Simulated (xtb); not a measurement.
C₃H₁₀B₃O₃ (SMILES CB1OB(C)[OH+]B(C)O1), charge +1, singlet, geometry from GFN2-xTB.

The xtb input:
```
$ xtb mol.xyz --gfn 2 --chrg 1 --alpb toluene --json

# file mol.xyz
19

C      1.55017480     2.52376653     0.43186327
B      0.74441431     1.20639358     0.21146577
O     -0.63297883     1.19769932     0.08470926
B     -1.40764061     0.15281059    -0.10721144
C     -2.96598204     0.14797066    -0.23653381
O     -0.69256398    -1.12749516    -0.19046388
B      0.76911319    -1.19419293    -0.06915601
C      1.46627084    -2.58911906    -0.18322750
O      1.35348684    -0.03089726     0.11833668
H      1.62532102     3.08286401    -0.50051865
H      2.56270630     2.34106553     0.77664846
H      1.05399689     3.19003835     1.13286680
H     -3.43049075     0.35078071     0.72812695
H     -3.30896210     0.94805819    -0.88868509
H     -3.38149943    -0.78580665    -0.60502846
H     -1.19421256    -1.94211873    -0.32808476
H      0.78690927    -3.43516332    -0.12737374
H      2.22242057    -2.71480915     0.58851612
H      2.00804252    -2.67012884    -1.12522737
```

**Question.** Predict the HOMO-LUMO gap from GFN2-xTB with ALPB(toluene) run with xtb 6.7.1.

**Answer.** 4.97 eV

**Question.** Give the partial charges in atom order at the level GFN2-xTB with ALPB(toluene).

**Answer.** C1 -0.22, B2 0.45, O3 -0.32, B4 0.44, C5 -0.22, O6 -0.28, B7 0.44, C8 -0.22, O9 -0.32, H10 0.10, H11 0.08, H12 0.09, H13 0.11, H14 0.10, H15 0.08, H16 0.39, H17 0.08, H18 0.10, H19 0.11

**Question.** What is the computed total energy (GFN2-xTB with ALPB(toluene))?

**Answer.** -27.3128 Eh
